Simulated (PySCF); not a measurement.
Vertical excitations of a molecule C3H4N2 from TDDFT-ωB97X/def2-SVPD (PySCF), as energy in eV (oscillator strength): 6.69 (0.171), 6.85 (0.004), 6.87 (0.003), 7.30 (0.024), 7.82 (0.039), 7.85 (0.011), 8.13 (0.004), 8.36 (0.001), 8.46 (0.321), 8.60 (0.003). Lowest triplet (TDA): 4.57 eV. The structure is a stationary point at r2SCAN-D4/def2-SVP. Other conformers were not sampled.

**Question.** Pick the molecule that these values belong to.
(A) C1=NCN=C1
(B) c1c[nH]cn1
(C) C/N=C\C#N
(D) C/C=N/C#N

**Answer.** B, c1c[nH]cn1
